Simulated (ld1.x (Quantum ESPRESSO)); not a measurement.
## Building the ultrasoft potential for polonium (Po) (LDA (PZ), scalar-relativistic).

polonium, ultrasoft, made with ld1.x (Quantum ESPRESSO) 7.5 (LDA (PZ), scalar-relativistic). Core [Xe] 4f14 5d10, reference 6s2 6p4. Waves: 6s (bound): rcut 0.85, rcutus 1.00 bohr; 6s channel at -0.8 Ry: rcut 0.85, rcutus 1.00 bohr; 6p (bound): rcut 1.45, rcutus 2.00 bohr; 6p channel at 0.15 Ry: rcut 1.45, rcutus 2.00 bohr. Local part: all-electron potential smoothed inside 1.05 bohr (lloc = -2). Core correction: a·sin(br)/r model core inside 0.90 bohr. Augmentation charge: PSQ, inside the norm-conserving radii.

All-electron outer shells of the reference configuration (LDA (PZ), scalar-relativistic, ld1.x):

| shell | level (eV) | outermost node (bohr) | outermost maximum (bohr) |
| --- | --- | --- | --- |
| 5p | -106.27 | 0.47 | 0.83 |
| 5d | -33.33 | 0.50 | 0.99 |
| 6s | -17.20 | 0.96 | 1.79 |
| 6p | -5.82 | 1.11 | 2.30 |

Problem. Does the generator finish with these settings?

Solution. No. ld1.x (Quantum ESPRESSO) 7.5 stopped with "chargeps: negative rho": the pseudo-density turned negative during the self-consistent test, most likely because a state had been found with a wrong node count and its wave set to zero before. Before that it printed "Warning: n=1, l=0 expected 0 nodes, found 1".

The run behind this lasted 0.14 s of wall time on one thread (processor not recorded).
